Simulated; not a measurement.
Reaction (ligand exchange at a Ga–C bond): `C=N[CH2][GaH][OH]` + NH₃ → `[NH2][GaH][OH]` + `C=NC`

Gas-phase electronic energies from the program, PBE0-D4/def2-TZVP geometries. CCSD(T)/CBS is the MP2 limit (def2-TZVPP, def2-QZVPP) plus CCSD(T) − MP2 in def2-TZVPP, frozen cores. This one scheme is used for every species. For Ga outer-core shells are correlated without core-valence functions, which leaves a few kJ/mol of doubt a bond. Scalar relativity is left out up to krypton. One conformer a species, not always the lowest.

| species | SCS-MP2/def2-TZVPP energy (Eh) |
| --- | --- |
| `C=N[CH2][GaH][OH]` | -2132.85233 |
| NH₃ | -56.45777 |
| `[NH2][GaH][OH]` | -2055.67134 |
| `C=NC` | -133.66009 |

Problem. Work out ΔE.

Solution. ΔE = (-2055.67134) + (-133.66009) − (-2132.85233) − (-56.45777) = -0.02133 Eh = -13.4 kcal/mol. CCSD(T)/CBS gives -12.3 kcal/mol.

Largest T1 diagnostic among the species: 0.014.

In def2-TZVPP, CCSD(T) changes the Hartree–Fock value by +4.7 kcal/mol (the triples alone add +0.7 kcal/mol) and MP2 changes it by +4.7 kcal/mol. From PBE to PBE0 (25 % exact exchange), in def2-TZVPP and without D4, ΔE moves by −1.1 kcal/mol.

Wall times of runs on species here (4 to 11 atoms): PBE0-D4/def2-TZVPP single point (4 runs), 0.46 to 3.7 s each on 2 to 4 threads; PBE0-D4/def2-TZVP vibrational analysis (3 runs), 7.5 to 58 s each on 2 threads. They ran on AMD EPYC 7R13 or Arm Neoverse V1 (where recorded). Some hosts were shared with other jobs. The program was a development build.
